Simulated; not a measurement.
Consider the formal exchange of groups at the Se–C bond: `O=C(O)[SeH]` + `[SiH3][TeH]` → `[SeH][SiH2][TeH]` + `O=CO`.

Gas-phase electronic energies from the program, PBE0-D4/def2-TZVP geometries. CBS: MP2 limit from def2 TZ/QZ plus the TZ coupled-cluster correction, frozen cores. This one scheme is used for every species. DFT in def2-TZVPP. Elements past krypton have def2 core potentials. For Se, Te outer-core shells are correlated without core-valence functions, which leaves a few kJ/mol of doubt a bond. Scalar relativity is left out up to krypton. One conformer a species, not always the lowest.

| level | ΔE (kJ/mol) |
| --- | --- |
| LDA (SPW92) | -74.0 |
| CCSD(T)/def2-TZVPP | -84.5 |

(1) What does CCSD(T)/CBS give? (Best estimate.)

Largest T1 diagnostic among the species: 0.016.

Results:

(1) The program gave: -91.2 kJ/mol. The listed levels differ from it by 17.2, 6.7 kJ/mol.

From PBE to PBE0 (25 % exact exchange), in def2-TZVPP and without D4, ΔE moves by −7.2 kJ/mol. At CCSD(T), def2-SVP lies +10.4 kJ/mol from the extrapolated value and def2-TZVPP +6.7 kJ/mol. The D4 term adds −3.4 kJ/mol with B3LYP and −2.0 kJ/mol with PBE0; it sums over pairs of atoms, weighted by their polarisabilities, and B3LYP, whose exchange is more repulsive, gets the larger term.

B3LYP here is the variant with VWN-RPA as its local correlation; programs differ in this.

CCSD(T)/CBS has its own doubt, a few kJ/mol and more with outer-core shells, so smaller differences from it don't rank the levels.

Wall times of runs on species here (5 to 7 atoms): CCSD(T)/def2-SVP single point (4 runs), 1.2 to 4.6 s each; PBE0-D4/def2-TZVPP single point (4 runs), 1.3 to 2.8 s each; CCSD(T)/def2-TZVPP single point (4 runs), 11 to 49 s each; PBE0-D4/def2-TZVP vibrational analysis (4 runs), 45 to 93 s each. They ran on 2 to 4 threads of various AMD EPYC and Intel Xeon processors (where recorded). Some hosts were shared, and the program was a development build.
